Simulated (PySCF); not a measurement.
# Continuum solvent and chemical shifts

Numbering as in the mapped SMILES `[CH3:1][CH2:2][O:3][BH2-:4][PH3+:5]`; H(Xn) means a hydrogen on atom n.

GIAO PBE0/pcSseg-1 in PySCF on one PBE0-D3(BJ)/def2-SVP conformer, non-relativistic, equivalent nuclei averaged. Solvents enter as an IEF-PCM continuum (acetone with ε = 20.5, methanol with ε = 32.6) around the gas-phase geometry. Shifts are referred to TMS, BF3·OEt2 computed in the same medium.

Gas phase, δ in ppm: C2 66.0, C1 20.4, B4 -16.7, H(P5) 3.92, H(B4) 3.51, H(C2) 3.38, H(C1) 1.19. Dipole moment 3.60 D.

Question: How does each δ change in the continuum?

Answer: 
| atoms | environment | Δδ, acetone | Δδ, methanol |
| --- | --- | --- | --- |
| C2 | sp3 CH2 bonded to O | +1.5 | +1.5 |
| C1 | methyl carbon | +0.3 | +0.3 |
| B4 | boron bonded to O, P, 2 H | -0.5 | -0.5 |
| H(P5) | hydrogen on a phosphorus bonded to B | +0.39 | +0.41 |
| H(B4) | hydrogen on a boron bonded to O, P | -0.45 | -0.47 |
| H(C2) | hydrogen on an sp3 CH2 bonded to O | -0.07 | -0.07 |
| H(C1) | hydrogen on a methyl carbon | +0.01 | +0.02 |

Changes are relative to the gas phase. The dipole moment becomes 4.65 D in acetone, 4.68 D in methanol.

Question: Which of the listed nuclei move most (in ppm), and what does the model miss? (N and O are left out, as their reference compounds move with the solvent too.)

Answer: C2 (sp3 CH2 bonded to O, +1.5 ppm) in methanol. A continuum only polarises the solute; specific hydrogen bonds, the anisotropy of aromatic solvents and changes of geometry or conformer are outside it.

Cost: 3 timed runs behind this (PBE0/pcSseg-1 NMR shielding; inputs of 15 atoms) took 12 to 27 s of wall time each, on one thread of Arm Neoverse V1 or Intel Xeon Platinum 8259CL. The hosts were shared with other jobs.
